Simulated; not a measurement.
Rn20+, 66 electrons, occupied as [Kr] 4d10 4f14 5s2 5p4. Calculated with a radial shooting solver on a logarithmic mesh with Libxc functionals: non-relativistic Kohn-Sham, LB94 model potential, spin-polarised, spherical densities, point nucleus; open shells are filled with parallel spins first (spin-orbit coupling, left out, can overturn this in heavy ions); relativity is left out, which matters for an element this heavy.

Radial electron density D(r) = 4 pi r^2 rho(r):

r (bohr)  D(r) (e/bohr)    spin D(r)
0.001936          15.47  -0.00000988
0.0022            19.10    0.0000165
0.002521          23.73    0.0000716
0.002865          28.89     0.000167
0.003283          35.31     0.000344
0.003761          42.70     0.000652
0.004274          50.52      0.00113
0.004897          59.63      0.00197
0.00561           69.33      0.00333
0.006377          78.65      0.00535
0.007306          88.28      0.00868
0.008303          96.53       0.0135
0.009513          103.8       0.0211
0.0109            108.8       0.0323
0.01239           111.2       0.0473
0.01419           111.0       0.0693
0.01613           108.9       0.0969
0.01848           105.7        0.134
0.02117           103.1        0.179
0.02406           103.1        0.225
0.02757           107.3        0.273
0.03158           116.4        0.309
0.0359            128.6        0.321
0.04113           142.5        0.300
0.04674           152.9        0.241
0.05355           157.5        0.148
0.06135           154.1       0.0526
0.06973           145.3      0.00565
0.07989           135.5       0.0509
0.09153           131.4        0.213
0.104             135.3        0.430
0.1192            144.6        0.615
0.1355            150.3        0.624
0.1552            145.4        0.417
0.1778            127.9        0.123
0.2021            107.7       0.0238
0.2315            93.82        0.314
0.2631            93.34        0.870
0.3015            101.0         1.34
0.3454            104.6         1.23
0.3925            96.17        0.624
0.4497            75.74       0.0285
0.5152            52.17        0.231
0.5856            34.69         1.32
0.6709            23.45         2.80
0.7625            17.32         3.62
0.8736            12.20         3.41
1.001             7.365         2.37
1.138             3.691         1.28
1.303             1.340        0.491
1.493            0.3503        0.134
1.697           0.07072       0.0280
1.944          0.008643      0.00354
2.21          0.0007819     0.000329

D(r) has 4 maxima, at r = 0.0132, 0.0540, 0.138, 0.337 bohr, and minima at 0.0226, 0.0915, 0.247 bohr, inside which lie 1.92, 11.46, 30.90 electrons.

The run behind this took 0.31 s of wall time on one thread (processor not recorded).
